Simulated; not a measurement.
Reactions of ClH₅OSiSn, SMILES `[OH][SnH2][SiH2]Cl`.

Isolated molecules relaxed with PBE0-D4/def2-TZVP; ΔE leaves out vibrations. CCSD(T)/CBS adds triple-zeta CCSD(T) − MP2 to the extrapolated MP2 energy (def2 sets, frozen cores). DFT in def2-TZVPP. B3LYP here is the variant with VWN-RPA as its local correlation; programs differ in this. Elements past krypton have def2 core potentials. For Ga, Ge, Sn outer-core shells are correlated without core-valence functions, which leaves a few kJ/mol of doubt a bond. Scalar relativity is left out up to krypton. One conformer a species, not always the lowest.

```csv
reaction,B3LYP-D4 (kJ/mol),HF/CBS(def2) (kJ/mol),CCSD(T)/CBS(def2) (kJ/mol)
`[OH][SnH2][SiH2]Cl` + `[SH][GeH3]` → `Cl[SiH2][S][GeH3]` + `[OH][SnH3]`,-41,-46,-45
`[OH][SnH2][SiH2]Cl` + `[OH][GeH3]` → `Cl[SiH2][O][GeH3]` + `[OH][SnH3]`,-102,-131,-102
`[OH][SnH2][SiH2]Cl` + `C[O][SnH3]` → `C[O][SnH2][OH]` + `Cl[SiH2][SnH3]`,-12,-16,-15
`[OH][SnH2][SiH2]Cl` + `B[CH2][AlH][CH3]` → `[CH3][AlH][SnH2][OH]` + `BC[SiH2]Cl`,-5,-20,-8
`[OH][SnH2][SiH2]Cl` + `BOCCO` → `O[CH2][SnH2][OH]` + `BOC[SiH2]Cl`,38,42,36
`[OH][SnH2][SiH2]Cl` + `CO[SiH](O)F` → `CO[SiH](F)O[SiH2]Cl` + `[OH][SnH3]`,-100,-125,-97
`[OH][SnH2][SiH2]Cl` + `CBCF` → `Cl[SiH2][SnH3]` + `CBC(O)F`,71,71,76
`[OH][SnH2][SiH2]Cl` + `C[NH][GaH][CH2]F` → `F[CH2][GaH][SiH2]Cl` + `C[NH][SnH2][OH]`,59,53,59
`[OH][SnH2][SiH2]Cl` + `CCN` → `CCN[SiH2]Cl` + `[OH][SnH3]`,-49,-61,-48
```

Largest T1 diagnostic: 0.014, for `[OH][SnH3]`.

Wall times of runs on species here (6 to 13 atoms): PBE0-D4/def2-TZVPP single point (24 runs), 0.4 to 7.5 s each on 2 to 4 threads, plus one NVIDIA H100 GPU for one of the runs; CCSD(T)/def2-TZVPP single point (24 runs), 2.5 s to 5.1 min each on 2 to 4 threads, plus one NVIDIA H100 GPU for 3 of the runs. They ran on various AMD EPYC, Arm Neoverse and Intel Xeon processors (where recorded). Some hosts and some GPUs were shared, so the times are rough. The program was a development build.
